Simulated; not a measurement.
`B[SiH2]C=O` + NH₃ → `B[SiH2]N` + `C=O`  (ligand exchange at the Si–C bond)

Isolated molecules relaxed with PBE0-D4/def2-TZVP; ΔE leaves out vibrations. CCSD(T)/CBS adds triple-zeta CCSD(T) − MP2 to the extrapolated MP2 energy (def2 sets, frozen cores). This one scheme is used for every species. Functionals use def2-TZVPP. One conformer a species, not always the lowest.

`B[SiH2]C=O`:

Cartesian coordinates in Å:
```
B -1.642 -0.311 0.082
Si 0.253 -0.071 0.693
C 1.349 0.303 -0.855
O 2.205 -0.439 -1.259
H -2.103 0.462 -0.704
H -2.344 -1.194 0.475
H 0.862 -1.189 1.455
H 0.275 1.180 1.511
H 1.145 1.258 -1.399
```

NH₃:

Z-matrix (Å, degrees):
```
N
H 1 1.013
H 1 1.013 2 107.1
H 1 1.013 2 107.1 3 -114.5
```

`B[SiH2]N`:

Cartesian coordinates in Å:
```
B 1.504 0.431 0.494
Si -0.463 0.064 0.413
N -0.901 -0.761 -1.036
H 2.208 0.413 -0.475
H 2.015 0.741 1.530
H -1.097 1.417 0.606
H -0.941 -0.759 1.559
H -1.851 -1.061 -1.184
H -0.474 -0.486 -1.906
```

`C=O`:

Z-matrix (Å, degrees):
```
C
O 1 1.195
H 1 1.109 2 122.0
H 1 1.109 2 122.0 3 -180.0
```

Task: Is it downhill or uphill in electronic energy at CCSD(T)/CBS, and by how much? (Estimate.)

Result: the program gave: Downhill: ΔE = -13.7 kcal/mol.

Task: What do these levels give: BLYP-D4, PBE, r2SCAN, HF/def2-SVP, MP2/def2-SVP, CCSD(T)/def2-TZVPP? (An estimate is asked.)

Result: the program gave: BLYP-D4 -11.0, PBE -9.7, r2SCAN -11.9, HF/def2-SVP -17.0, MP2/def2-SVP -15.2, CCSD(T)/def2-TZVPP -13.9 kcal/mol.

Task: What do rigid-rotor, harmonic-oscillator terms from PBE0-D4/def2-TZVP frequencies (298.15 K, 1 bar) make of the CCSD(T)/CBS value? (Estimate.)

Result: Computed: ΔZPE = +0.1 kcal/mol, ΔH = -14.0 kcal/mol, ΔS = -1 J/(mol·K), ΔG = -14.0 kcal/mol.

Largest T1 diagnostic among the species: 0.016.

From PBE to PBE0 (25 % exact exchange), in def2-TZVPP and without D4, ΔE moves by −2.6 kcal/mol. In def2-TZVPP, CCSD(T) changes the Hartree–Fock value by +3.5 kcal/mol (the triples alone add +0.8 kcal/mol) and MP2 changes it by +2.4 kcal/mol. Leaving LDA and LC-ωPBE aside and taking each functional with its dispersion term where it has one, the values, not all of them listed here, spread over 5.6 kcal/mol, from BHLYP-D4 to PBE-D4.

Wall-clock times of runs on species here (4 to 9 atoms): CCSD(T)/def2-SVP single point (4 runs), 0.3 to 3.2 s each; PBE0-D4/def2-TZVPP single point (4 runs), 0.35 to 2.9 s each; BHLYP-D4/def2-TZVPP single point (4 runs), 0.35 to 3.1 s each; LC-wPBE/def2-TZVPP single point (3 runs), 0.75 to 3 s each; PBE0-D4/def2-TZVP relaxation (4 runs), 2.4 to 95 s each; PBE0-D4/def2-TZVP vibrational analysis (4 runs), 4 s to 1.9 min each. They ran on 2 threads of AMD EPYC 7R13 or Arm Neoverse V1 (where recorded). Some hosts were shared, so the times are rough. The program was a development build.
